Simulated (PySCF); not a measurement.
ClO, charge +1, triplet, geometry from GFN2-xTB (a state made from the parent by changing its charge; the spin is typed, not shown lowest); HF/cc-pVDZ in PySCF.

The PySCF input:
```python
from pyscf import gto, scf

mol = gto.Mole()
mol.atom = '''
    Cl   -0.00000000   -0.00000000   -0.46314092
    O     0.00000000    0.00000000    0.98417445
'''
mol.basis = 'cc-pvdz'
mol.charge = 1
mol.spin = 2
mol.verbose = 4
mol.build()

mf = scf.UHF(mol)
mf.DIIS = scf.EDIIS
mf.kernel()
```

What the program printed (banner, timings and long lists left out):

```
PySCF version 2.14.0

[INPUT] verbose = 4
[INPUT] num. atoms = 2
[INPUT] num. electrons = 24
[INPUT] charge = 1
[INPUT] spin (= nelec alpha-beta = 2S) = 2
[INPUT] symmetry False subgroup None
[INPUT] Mole.unit = angstrom
[INPUT] Symbol           X                Y                Z      unit          X                Y                Z       unit  Magmom
[INPUT]  1 Cl     0.000000000000   0.000000000000  -0.463140920000 AA    0.000000000000   0.000000000000  -0.875209495879 Bohr   0.0
[INPUT]  2 O      0.000000000000   0.000000000000   0.984174450000 AA    0.000000000000   0.000000000000   1.859820169294 Bohr   0.0

nuclear repulsion = 49.7252376205471
number of shells = 10
number of NR pGTOs = 67
number of NR cGTOs = 32
basis = cc-pvdz
ecp = {}

******** <class 'pyscf.scf.uhf.UHF'> ********
method = UHF
initial guess = minao
damping factor = 0
level_shift factor = 0
DIIS = <class 'pyscf.scf.diis.EDIIS'>
diis_start_cycle = 1
diis_space = 8
diis_damp = 0
SCF conv_tol = 1e-09
SCF conv_tol_grad = None
SCF max_cycles = 50
direct_scf = True
direct_scf_tol = 1e-13
number electrons alpha = 13  beta = 11
Set gradient conv threshold to 3.16228e-05
init E= -534.603066972796

cycle= 1 E= -533.763068080648  delta_E= 0.84  |g|= 0.409  |ddm|= 1.27
cycle= 2 E= -533.85116968583  delta_E= -0.0881  |g|= 0.15  |ddm|= 0.476
cycle= 3 E= -533.860605091773  delta_E= -0.00944  |g|= 0.0828  |ddm|= 0.166
cycle= 4 E= -533.864560408196  delta_E= -0.00396  |g|= 0.0639  |ddm|= 0.0842
cycle= 5 E= -533.866663801432  delta_E= -0.0021  |g|= 0.0241  |ddm|= 0.0486
cycle= 6 E= -533.867665720223  delta_E= -0.001  |g|= 0.0226  |ddm|= 0.031
cycle= 7 E= -533.867665720223  delta_E= -2.27e-13  |g|= 0.0226  |ddm|= 1.27e-14
cycle= 8 E= -533.868242302584  delta_E= -0.000577  |g|= 0.0136  |ddm|= 0.0264
cycle= 9 E= -533.868242303224  delta_E= -6.4e-10  |g|= 0.0136  |ddm|= 2.55e-08
cycle= 10 E= -533.868577410848  delta_E= -0.000335  |g|= 0.0138  |ddm|= 0.0186
cycle= 11 E= -533.868577410848  delta_E= -2.27e-13  |g|= 0.0138  |ddm|= 2.36e-13
cycle= 12 E= -533.868772416676  delta_E= -0.000195  |g|= 0.00814  |ddm|= 0.0161
cycle= 13 E= -533.868850435138  delta_E= -7.8e-05  |g|= 0.00688  |ddm|= 0.0065
cycle= 14 E= -533.868780644857  delta_E= 6.98e-05  |g|= 0.00787  |ddm|= 0.00595
cycle= 15 E= -533.868931561992  delta_E= -0.000151  |g|= 0.00491  |ddm|= 0.0139
cycle= 16 E= -533.868977967852  delta_E= -4.64e-05  |g|= 0.00395  |ddm|= 0.00658
cycle= 17 E= -533.868931561992  delta_E= 4.64e-05  |g|= 0.00491  |ddm|= 0.00658
cycle= 18 E= -533.868977967853  delta_E= -4.64e-05  |g|= 0.00395  |ddm|= 0.00658
cycle= 19 E= -533.868977967853  delta_E=    0  |g|= 0.00395  |ddm|= 2.68e-13
cycle= 20 E= -533.869004435168  delta_E= -2.65e-05  |g|= 0.00278  |ddm|= 0.00509
cycle= 21 E= -533.869004435168  delta_E= 1.14e-13  |g|= 0.00278  |ddm|= 1.3e-14
cycle= 22 E= -533.869019492879  delta_E= -1.51e-05  |g|= 0.00226  |ddm|= 0.00375
cycle= 23 E= -533.869026046729  delta_E= -6.55e-06  |g|= 0.00173  |ddm|= 0.00214
cycle= 24 E= -533.86901949288  delta_E= 6.55e-06  |g|= 0.00226  |ddm|= 0.00214
cycle= 25 E= -533.869028048808  delta_E= -8.56e-06  |g|= 0.00157  |ddm|= 0.00291
cycle= 26 E= -533.86903200642  delta_E= -3.96e-06  |g|= 0.00134  |ddm|= 0.00168
cycle= 27 E= -533.869032317862  delta_E= -3.11e-07  |g|= 0.00131  |ddm|= 0.000152
cycle= 28 E= -533.869032932453  delta_E= -6.15e-07  |g|= 0.00128  |ddm|= 0.000313
cycle= 29 E= -533.869035331505  delta_E= -2.4e-06  |g|= 0.000932  |ddm|= 0.00142
cycle= 30 E= -533.869035389877  delta_E= -5.84e-08  |g|= 0.000924  |ddm|= 3.91e-05
cycle= 31 E= -533.869037036468  delta_E= -1.65e-06  |g|= 0.000747  |ddm|= 0.00123
cycle= 32 E= -533.869037062685  delta_E= -2.62e-08  |g|= 0.000741  |ddm|= 2.33e-05
cycle= 33 E= -533.869037136111  delta_E= -7.34e-08  |g|= 0.000725  |ddm|= 6.58e-05
cycle= 34 E= -533.869038008203  delta_E= -8.72e-07  |g|= 0.000519  |ddm|= 0.000902
cycle= 35 E= -533.869038020021  delta_E= -1.18e-08  |g|= 0.000517  |ddm|= 1.37e-05
cycle= 36 E= -533.869038142753  delta_E= -1.23e-07  |g|= 0.000494  |ddm|= 0.000147
cycle= 37 E= -533.869038548948  delta_E= -4.06e-07  |g|= 0.000414  |ddm|= 0.000562
cycle= 38 E= -533.869038563255  delta_E= -1.43e-08  |g|= 0.000409  |ddm|= 2.28e-05
cycle= 39 E= -533.869038626446  delta_E= -6.32e-08  |g|= 0.000385  |ddm|= 0.000104
cycle= 40 E= -533.86903870439  delta_E= -7.79e-08  |g|= 0.000353  |ddm|= 0.000137
cycle= 41 E= -533.869038872583  delta_E= -1.68e-07  |g|= 0.000281  |ddm|= 0.000336
cycle= 42 E= -533.869038878916  delta_E= -6.33e-09  |g|= 0.000279  |ddm|= 1.36e-05
cycle= 43 E= -533.869038917432  delta_E= -3.85e-08  |g|= 0.000265  |ddm|= 8.66e-05
cycle= 44 E= -533.869038954162  delta_E= -3.67e-08  |g|= 0.00025  |ddm|= 8.8e-05
cycle= 45 E= -533.869039022246  delta_E= -6.81e-08  |g|= 0.000222  |ddm|= 0.000181
cycle= 46 E= -533.869039050452  delta_E= -2.82e-08  |g|= 0.000206  |ddm|= 8.42e-05
cycle= 47 E= -533.869039063694  delta_E= -1.32e-08  |g|= 0.000197  |ddm|= 4.23e-05
cycle= 48 E= -533.869039065709  delta_E= -2.01e-09  |g|= 0.000194  |ddm|= 7.41e-06
cycle= 49 E= -533.869039088967  delta_E= -2.33e-08  |g|= 0.00018  |ddm|= 7.85e-05
cycle= 50 E= -533.869039124855  delta_E= -3.59e-08  |g|= 0.000152  |ddm|= 0.000137
SCF not converged.
SCF energy = -533.869039124855 after 50 cycles  <S^2> = 2.0382759  2S+1 = 3.0254096
```

Convergence was not reached.
